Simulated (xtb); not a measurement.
Harmonic IR lines of one isomer of C2H6BN, unscaled. Level of theory: GFN2-xTB (xtb 6.7.1).

```
wavenumber (cm⁻¹)  relative intensity
-----------------  ------------------
181                               4.6
281                               8.3
439                               8.4
601                                87
822                               6.1
1070                              3.3
1100                              4.5
1326                               17
1401                              3.2
1500                              3.1
2089                               44
2881                               62
2906                              100
2938                               78
3037                               88
3042                               28
```

Q: Identify which structure gives these lines.
A) `[H]/N=C(\B)C`
B) `[H]/N=C\CB`
C) `[H]/B=C(\C)N`
D) `B=NCC`

A: D, `B=NCC`
